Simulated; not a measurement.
Values are calculated unless marked as measured or tabulated.
Species: Ir LXXI. Configuration: 1s1.5 2s2 2p3.5 (fractional occupations, a model configuration).

Code: a radial shooting solver on a logarithmic mesh with Libxc functionals. Model: scalar-relativistic Kohn-Sham, r2SCAN, spin-unpolarised, spherical densities, finite nucleus; meta-GGA in the generalised Kohn-Sham scheme; Fermi nuclear charge, rms radius 5.4032 fm.

Energy parts (hartree):
part                       energy
total                  -8900.0394
kinetic                10294.9055
electron-nucleus      -19526.9994
Hartree                  424.1110
exchange-correlation     -92.0565

Orbitals (lengths in bohr, moments of r in powers of bohr):
orbital,occ.,eigenvalue (hartree),<r^4>,<1/r>
1s,1.5,-3093.932,4.709e-07,92.50
2s,2,-741.9904,0.00006127,22.37
2p,3.5,-681.5944,0.00004676,20.04

The highest occupied level is 2p at -18547.1 eV. Summed over all electrons, <r^2> = 0.02983 bohr^2, which gives a Langevin (diamagnetic) susceptibility term of -0.0236 x 10^-6 cm^3/mol. The density falls to 0.001 e/bohr^3 at r = 0.29 bohr. The electron density at the nucleus is 1.493e+06 e/bohr^3 (large components only).

The calculation behind this took 0.04 s of wall time on one thread (processor not recorded).
